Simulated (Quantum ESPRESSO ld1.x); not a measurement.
Q: The mean radii <r> (bohr) of the occupied orbitals of an atom or ion are listed with their occupations. Method: Dirac Kohn-Sham, BLYP, spin-unpolarised, spherical densities, point nucleus; computed with ld1.x of Quantum ESPRESSO 7.5.

orbital  occ.      <r>
1s1/2       2  0.01552
2s1/2       2  0.06438
2p1/2       2  0.05268
2p3/2       4  0.06174
3s1/2       2   0.1625
3p1/2       2   0.1528
3p3/2       4   0.1675
3d3/2     2.8   0.1442
3d5/2     4.2   0.1486

Name the element and its charge. Open shells, if any, are shared by 2j + 1.

A: Z = 84, polonium, charge +59: Po59+ in [Ar] 3d7. The 1s radius gives Z: for a bare nucleus <r> = (2 gamma + 1)/(2Z) with gamma = sqrt(1 - (Z/c)^2), 0.01536 bohr for Z = 84, and screening makes it slightly larger (0.01552 here). The occupations add up to 25, and the charge is Z minus that.

Run time: the calculation behind this took 1.2 s on one thread (processor not recorded).
